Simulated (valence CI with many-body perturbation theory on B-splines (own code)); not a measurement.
The numbers below are computed, except where a source is named.
# Og46+: what the settings do

Method: valence CI with perturbative core correlation (CI+MBPT): four valence electrons over a frozen Dirac-Fock core [Xe] 4f14, radial functions for each j: 6 s, 6 p, 5 d, 5 f, 1 g, with the one-electron correlation potential Σ1, the two-electron term Σ2, the three-electron term Σ3, Breit, model QED; selected CI, second order for the rest, scaled by the run's own slope (own B-spline code, finite nucleus).

The last digits are not significant, and no measured levels were compared; by estimate large intervals hold to a few tenths of a per cent, small ones and those within an open d or f shell to about a per cent. The list stops below the first excitations out of the core. Only levels of the ground parity were solved; by the run's estimate the other parity begins above the list, which can be wrong where configurations are misplaced. The start configuration was taken from a lighter ion of the sequence.

The reference run has the lowest level (5d3/2^4) J=0 and an ionisation energy of 1884.42 eV. Its largest variational space holds 8050 state functions.

Levels are named by their leading jj configuration (3d3/2^4 stands for four electrons in 3d with j = 3/2), which in mixed levels can hold well under half, so a name can repeat and another be missing. Letters in brackets count levels of one name in rising energy.

Changed runs:
A. size limit of the variational space 10000 → 1500; second order for the rest on → off
B. scale of Σ2 1 → 1.2; logarithmic knot step 0.27 → 0.33
C. screening of Σ1 on → off
D. scale of Σ2 1 → -1 (bad on purpose)

Excitation energies of the reference run in cm⁻¹, and shifts in cm⁻¹:

| Level | Reference | A | B | C | D |
| --- | --- | --- | --- | --- | --- |
| (5d3/2^3 5d5/2) J=1 | 419159 | +124 | +275 | +758 | -2647 |
| (5d3/2^3 5d5/2) J=4 | 457212 | +422 | -142 | +758 | +1814 |
| (5d3/2^3 5d5/2) J=2 | 466270 | +468 | -28 | +762 | +409 |
| (5d3/2^3 5d5/2) J=3 | 474462 | +415 | -199 | +760 | +2198 |
| (5d3/2^2 5d5/2^2) J=2 [a] | 862211 | +261 | +515 | +1509 | -4915 |
| (5d3/2^2 5d5/2^2) J=0 [a] | 864788 | +1.4 | +717 | +1512 | -6949 |
| (5d3/2^2 5d5/2^2) J=4 [a] | 876102 | +314 | +282 | +1515 | -2352 |
| (5d3/2^2 5d5/2^2) J=3 [a] | 879252 | +331 | +286 | +1515 | -2523 |
| (5d3/2^2 5d5/2^2) J=5 | 892302 | +279 | +1.6 | +1514 | +628 |
| (5d3/2^2 5d5/2^2) J=6 | 903851 | +158 | -185 | +1515 | +2696 |
| (5d3/2^2 5d5/2^2) J=1 | 905377 | +261 | +361 | +1515 | -3381 |
| (5d3/2^2 5d5/2^2) J=3 [b] | 912314 | +450 | +156 | +1510 | -1155 |
| Ionisation energy (eV) | 1884.42 | +0.00036 | +0.42 | +0.33 | -4.08 |

Cost: 5 timed runs behind this took 37 to 44 s of wall time each (median 41 s), on one thread of Intel Xeon Platinum 8488C (Sapphire Rapids). The hosts were shared, so the times are rough.
